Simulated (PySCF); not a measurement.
## Two-component Hartree-Fock for Ds(106+) (darmstadtium, charge +106)

Start: [He] 2s2. Calculated with PySCF 2.14 in an even-tempered Gaussian basis (16 s from 32 bohr⁻², ratio 2.6; 14 p from 41 bohr⁻², ratio 2.6; 7 d from 42 bohr⁻², ratio 2.8; 4 f from 790 bohr⁻², ratio 2.8): generalised Hartree-Fock with the X2C-1e Hamiltonian and a Gaussian nucleus; spin-orbit coupling (SO) screened by Boettger's factors.

```json
{"spinor shell": "1s1/2", "electrons": "2", "ε, screened SO (eV)": "-200085.8", "weight of nominal j (screened SO)": "1.000", "rms radius, screened SO (bohr)": "0.0111"}
{"spinor shell": "2s1/2", "electrons": "2", "ε, screened SO (eV)": "-51712.8", "weight of nominal j (screened SO)": "1.000", "rms radius, screened SO (bohr)": "0.0445"}
```

```
   quantity   screened SO
E (hartree)  -18772.44473
        M_J             0
       ⟨J²⟩         0.000
       ⟨L²⟩         0.000
       ⟨S²⟩         0.000
```

Breit and QED terms are absent; they matter most for the inner s and p1/2 levels.

Densities and radii are taken from the X2C orbitals without a picture-change correction, which distorts them close to the nucleus.

Run time: the PySCF run behind this took 5.3 s on one thread of AMD EPYC 7R13. The host was shared with other jobs, which can slow a run. Work shared with other runs, such as the integrals, isn't counted.
